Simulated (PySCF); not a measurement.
CH₅AsGa (SMILES [CH3][Ga][AsH2]), doublet, geometry from GFN2-xTB (such geometries of metal compounds can be far from the true shape) (the spin is typed, not shown lowest); SVWN5/6-31G* in PySCF.

Starting point, a job that works:

Here is a job for PySCF.
```python
from pyscf import gto, scf, dft

mol = gto.M(
    atom='''
Ga   -0.72418449    0.90851328   -0.00482251
C    -0.41097577    1.78893551   -1.94346042
H    -1.06187487    2.63705313   -2.17295222
H    -0.56804506    1.02852179   -2.71721256
H     0.62662385    2.13235479   -2.02592682
As    0.79571998   -1.25018914    0.54381712
H     0.01895386   -1.76412454   -0.65073004
H    -0.35884357   -1.67508798    1.43111729
''',
    basis='6-31g*',
    spin=1,
    verbose=5,
)

mf = dft.UKS(mol)
mf.xc = 'lda,vwn'
mf.kernel()
```

It converges to -4194.53773 Eh.

Edit:
```diff
 mf.xc = 'lda,vwn'
-mf.kernel()
+mf.kernel
+print('E =', mf.e_tot)
```

### Question
Predict the outcome of the edited job.

### Answer
mf.kernel was named but not called. No SCF is run; the script ends without an error and prints an energy of 0.

Edit:
```diff
-mf = dft.UKS(mol)
+mf = dft.RKS(mol)
 mf.xc = 'lda,vwn'
```

### Question
What does the program do after this edit?

### Answer
A restricted method was typed for an open shell. The run ends without an error, but with the result of another method (restricted open-shell): -4194.53745 Eh against -4194.53773 Eh for the correct input (0.173 kcal/mol).

Edit:
```diff
 ''',
-    basis='6-31g*',
+    basis='6-31*',
     spin=1,
```

### Question
What does the program do after this edit?

### Answer
The basis name is misspelt as 6-31*. The program stops before any SCF cycle: `KeyError: '631*'`.
